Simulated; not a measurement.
Q: Hs II, 107 electrons, occupied as [Rn] 5f14 6d5 7s2. Method: non-relativistic Kohn-Sham, PBE, spin-polarised, spherical densities, point nucleus; open shells are filled with parallel spins first (spin-orbit coupling, left out, can overturn this in heavy ions); relativity is left out, which matters for an element this heavy; computed with a radial shooting solver on a logarithmic mesh with Libxc functionals. Some entries of the table are withheld. Estimate them.

orbital,occ.,eigenvalue (eV),<r> (bohr)
1s down,1,-140161.5,0.01399
1s up,1,-140161.5,0.01399
2s up,1,-25124.53,0.05819
2s down,1,-25124.34,0.05819
2p up,3,-24438.38,0.04898
2p down,3,-24438.24,0.04898
3s up,1,-6686.545,0.1431
3s down,1,-6686.475,0.1431
3p up,3,-6338.665,0.1352
3p down,3,-6338.601,0.1352
3d up,5,-5688.366,0.1164
3d down,5,-5688.254,0.1164
4s up,1,-1847.549,0.2970
4s down,1,-1847.444,0.2970
4p up,3,-1677.822,0.2941
4p down,3,-1677.707,0.2941
4d up,5,-1358.977,0.2857
4d down,5,-1358.834,0.2857
4f up,7,-910.3154,0.2646
4f down,7,-910.1796,0.2646
5s up,1,-439.4177,0.5867
5s down,1,-439.1620,0.5868
5p up,3,-366.7124,0.6026
5p down,3,-366.4602,0.6026
5d up,5,-235.3924,0.6420
5d down,5,-235.1185,0.6417
6s up,1,-75.0181,1.270
6s down,1,-72.5842,1.260
5f up,7,-70.9770,0.7639
5f down,7,-70.4499,0.7597
6p up,3,-52.6221,1.391
6p down,3,-49.8508,1.381
6d up,5,(1),(2)
6d down,0,(3),(4)
7s up,1,-12.0238,3.182
7s down,1,-10.7764,3.348

A: 
(1) 6d up eigenvalue (eV): -18.8517
(2) 6d up <r> (bohr): 1.838
(3) 6d down eigenvalue (eV): -15.8277
(4) 6d down <r> (bohr): 1.881

Timing: the run behind this needed 0.32 s of wall time on one thread (processor not recorded).
